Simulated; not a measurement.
Reaction (redistribution): `[OH][In]([F])[CH2]F` + `O=C[SiH](O)O` → `[OH][In]([OH])[F]` + `O=C[SiH](O)CF`

Isolated molecules relaxed with PBE0-D4/def2-TZVP; ΔE leaves out vibrations. CCSD(T)/CBS is the MP2 limit (def2-TZVPP, def2-QZVPP) plus CCSD(T) − MP2 in def2-TZVPP, frozen cores. Functionals use def2-TZVPP. B3LYP here is the variant with VWN-RPA as its local correlation; programs differ in this. def2 core potentials past Kr. For In outer-core shells are correlated without core-valence functions, which leaves a few kJ/mol of doubt a bond. One conformer a species, not always the lowest.

```tsv
level	ΔE (kcal/mol)	difference from CCSD(T)/CBS
PBE-D4	17.8	-0.4
r2SCAN-D4	18.9	0.7
PBE0-D4	18.7	0.5
B3LYP-D4	19.2	1.0
ωB97X-V	18.0	-0.2
ωB97M-V	19.1	0.9
B2PLYP	19.0	0.8
PBE	18.0	-0.2
r2SCAN	19.0	0.8
PBE0	18.9	0.7
B3LYP	19.5	1.3
HF/def2-TZVPP	19.4	1.2
MP2/def2-TZVPP	19.2	1.0
SCS-MP2/def2-TZVPP	18.7	0.5
CCSD/def2-TZVPP	19.3	1.1
CCSD(T)/def2-TZVPP	18.9	0.7
HF/def2-QZVPP	19.5	1.3
MP2/def2-QZVPP	18.8	0.6
SCS-MP2/def2-QZVPP	18.3	0.1
HF/CBS(def2)	19.5	1.3
MP2/CBS(def2)	18.5	0.3
CCSD/CBS(def2)	18.6	0.4
CCSD(T)/CBS	18.2	0
```

Largest T1 diagnostic among the species: 0.017.

From PBE to PBE0 (25 % exact exchange), in def2-TZVPP and without D4, ΔE moves by +0.9 kcal/mol.

CCSD(T)/CBS has its own doubt, a few kJ/mol and more with outer-core shells, so smaller differences from it don't rank the levels.

Wall-clock times of runs on species here (6 to 11 atoms): PBE-D4/def2-TZVPP single point (4 runs), 1.8 to 2.8 s each; B3LYP-D4/def2-TZVPP single point (4 runs), 2.7 to 4.8 s each; MP2/def2-QZVPP single point (4 runs), 10 to 27 s each; CCSD(T)/def2-TZVPP single point (4 runs), 63 s to 4.6 min each. They ran on 2 to 4 threads of Arm Neoverse V2 or Intel Xeon Platinum 8375C (where recorded). Some hosts were shared with other jobs. The program was a development build.
